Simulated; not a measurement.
Reactions of CH$_{6}$GeSe, SMILES `[CH3][GeH2][SeH]`.

Calculated with an electronic-structure code (gas phase, PBE0-D4/def2-TZVP geometries, no zero-point term in ΔE). CCSD(T)/CBS is the MP2 limit (def2-TZVPP, def2-QZVPP) plus CCSD(T) − MP2 in def2-TZVPP, frozen cores. This one scheme is used for every species, atoms too. DFT in def2-TZVPP. B3LYP here is the variant with VWN-RPA as its local correlation; programs differ in this. No spin–orbit coupling; open shells (•) take unrestricted orbitals. Spin–orbit coupling would lower the free atoms: a little for C; clearly for Ge, Se. For Ge, Se outer-core shells are correlated without core-valence functions, so the limit isn't a true one: a few kJ/mol of doubt a bond, and 10 to 20 or more in all where bonds break to atoms. Scalar relativity is left out up to krypton. One conformer a species, not always the lowest.

| reaction | PBE0-D4 (kcal/mol) | ωB97M-V (kcal/mol) | ωB97X-V (kcal/mol) | B3LYP-D4 (kcal/mol) | CCSD(T)/CBS(def2) (kcal/mol) |
| --- | --- | --- | --- | --- | --- |
| `[CH3][GeH2][SeH]` + `C=N` → `C=[N][GeH2][CH3]` + H₂Se | 15.1 | 14.0 | 13.6 | 13.8 | 14.0 |
| `[CH3][GeH2][SeH]` + HCl → `[Cl][GeH2][SeH]` + CH₄ | -20.2 | -20.3 | -20.3 | -21.2 | -19.0 |
| `[CH3][GeH2][SeH]` → `[CH3]`• + `[GeH2][SeH]`• | 79.1 | 81.3 | 83.2 | 76.2 | 83.7 |
| `[CH3][GeH2][SeH]` + `[BH2][AlH][OH]` → `[OH][AlH][BH][SeH]` + `[CH3][GeH3]` | -13.1 | -11.8 | -11.2 | -11.8 | -12.7 |
| `[CH3][GeH2][SeH]` + `C=C(F)[SiH3]` → `C=C(F)[SiH2][SeH]` + `[CH3][GeH3]` | -0.6 | -0.2 | -0.1 | 0.2 | -0.5 |
| `[CH3][GeH2][SeH]` + HCl → `[CH3][GeH2][Cl]` + H₂Se | -3.9 | -5.0 | -5.3 | -4.6 | -3.8 |
| `[CH3][GeH2][SeH]` → C• + Ge• + 6 H• + Se• | 660.1 | 659.9 | 666.4 | 660.9 | 667.1 |
| `[CH3][GeH2][SeH]` → `[GeH2]` + `C[SeH]` | 65.8 | 61.7 | 64.6 | 59.7 | 64.4 |
| `[CH3][GeH2][SeH]` + `BC` → `B[CH2][GeH2][SeH]` + CH₄ | -5.3 | -4.8 | -4.3 | -5.3 | -5.6 |
| `[CH3][GeH2][SeH]` + `CCl` → `Cl[CH2][GeH2][SeH]` + CH₄ | 1.3 | 1.2 | 1.4 | 0.8 | 1.0 |

Largest T1 diagnostic: 0.014, for `[OH][AlH][BH][SeH]`.

Wall times of runs on species here (2 to 11 atoms): PBE0-D4/def2-TZVPP single point (21 runs), 0.2 to 4.8 s each; B97M-V/def2-TZVPP single point (18 runs), 0.7 to 12 s each; PBE0-D4/def2-TZVP relaxation (21 runs), 0.65 to 69 s each; PBE0-D4/def2-TZVP vibrational analysis (18 runs), 1.5 s to 3.4 min each. They ran on 2 to 4 threads of various AMD EPYC, Arm Neoverse and Intel Xeon processors (where recorded). Some hosts were shared, and the program was a development build.
